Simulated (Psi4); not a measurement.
C7H15, charge +1, singlet, at a GFN2-xTB geometry (a state made from the parent by changing its charge). Base run: SVWN/STO-3G in Psi4.

Geometry (Å):
```xyz
22

C      3.4742     0.4036     0.0737
C      2.1763    -0.2074    -0.4310
C      1.0733    -0.1429     0.6451
C     -0.1322    -0.8683     0.3772
C     -1.4500    -0.4177     0.6933
C     -1.8816     0.2361    -0.6878
C     -3.3052     0.7462    -0.5414
H      3.8857    -0.1691     0.9008
H      3.3230     1.4292     0.4005
H      4.2082     0.4123    -0.7272
H      1.8279     0.3484    -1.3034
H      2.3444    -1.2415    -0.7335
H      1.4896    -0.6914     1.5128
H      0.8940     0.8786     0.9933
H     -0.0387    -1.7891    -0.1938
H     -1.4906     0.3529     1.4615
H     -2.1588    -1.2204     0.8909
H     -1.2083     1.0595    -0.9227
H     -1.8298    -0.5072    -1.4824
H     -3.3845     1.4912     0.2453
H     -3.5914     1.2106    -1.4838
H     -4.0006    -0.0619    -0.3333
```
Charge +1, spin multiplicity 1.
All else is at Psi4's defaults (density fitting).
Base energy -270.67275 Eh.

The base run was repeated with changes; each row names its change, and settings that it needs were set with it.

| change | ΔE vs base (µEh) | SCF cycles | grid points | basis functions |
|---|---|---|---|---|
| base | 0.0 | 9 | 461397 | 50 |
| df_basis_scf = cc-pvqz-jkfit | 2028 | 9 | 461397 | 50 |
| dft_radial_points = 99 | 0.0 | 9 | 605907 | 50 |
| scf_type = out_of_core | 2193 | 9 | 461397 | 50 |
| dft_spherical_points = 110 | -92.8 | 9 | 168380 | 50 |
| soscf = true | 0.0 | 7 | 461397 | 50 |
| df_basis_scf = def2-universal-jkfit | 0.0 | 9 | 461397 | 50 |
| level_shift = 0.3 | 0.0 | 11 | 461397 | 50 |
| cholesky_tolerance = 1e-3 (with scf_type cd) | ? | 9 | 461397 | 50 |
| scf_type = disk_df | 0.0 | 9 | 461397 | 50 |
| dft_radial_points = 150 | 0.0 | 9 | 914542 | 50 |
| cholesky_tolerance = 1e-6 (with scf_type cd) | 2192 | 9 | 461397 | 50 |
| damping_percentage = 50 | -4.4 | 28 | 461397 | 50 |

Some entries are withheld; supply them.


- cholesky_tolerance = 1e-3 (with scf_type cd), ΔE vs base (µEh): -2759
